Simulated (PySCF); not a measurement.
An unknown gives this computed stick spectrum. Method used: PySCF 2.14.0, density-fitted response routines, TDDFT PBE0/def2-SVPD, vertical, gas phase, core orbitals frozen in the response. Geometries: GFN2-xTB, one conformer each.

```csv
state,E (eV),λ (nm),f
S1,5.00,247.9,0.0014
S2,5.31,233.5,0.218
S3,5.68,218.4,0.0002
S4,6.15,201.8,0.039
S5,6.23,198.9,0.0015
S6,6.49,191.1,0.0060
S7,6.69,185.4,0.0067
S8,6.98,177.7,0.0016
```

Triplets computed (Tamm–Dancoff): 3.61, 4.47, 4.97 eV.

Question: Which structure fits? All have the formula C6H7N3.
A. `Cc1nn(nc1C#C)C`
B. `C=Cc1nncn1C=C`
C. `C#Cc1cnn(CC)n1`
D. `C#Cc1c(C)nnn1C`

Answer: D. Its S1 lies at 5.00 eV; the nearest of the others has S1 at 5.53 eV. S1 is HOMO-1→LUMO (98%). Löwdin shares by element: HOMO carbon 52% or more, nitrogen 18% or more (atoms not listed hold the other 30%); LUMO carbon 33% or more, nitrogen 30% or more (atoms not listed hold the other 37%). At the same level the other candidates give, for their lowest levels:
- `C=Cc1nncn1C=C`: 4.37 eV (f 0.000); 4.79 eV (f 0.247); 5.32 eV (f 0.285); 5.36 eV (f 0.004); 5.62 eV (f 0.081); T1 3.14 eV; HOMO -7.00, LUMO -1.59 eV
- `C#Cc1nn(C)nc1C`: 5.53 eV (f 0.296); 5.82 eV (f 0.000); 6.07 eV (f 0.000); 6.13 eV (f 0.001); 6.22 eV (f 0.032); T1 3.99 eV; HOMO -6.93, LUMO -0.65 eV
- `C#Cc1cnn(CC)n1`: 5.65 eV (f 0.328); 5.84 eV (f 0.001); 6.18 eV (f 0.001); 6.20 eV (f 0.000); 6.24 eV (f 0.030); T1 4.08 eV; HOMO -7.13, LUMO -0.69 eV

Timing: 4 timed runs behind this (TDDFT PBE0/def2-SVPD; inputs of 16 atoms) took 48 s to 2.5 min of wall time each, on one thread of Arm Neoverse V1 (where recorded). Some hosts were shared with other jobs, which can slow a run.
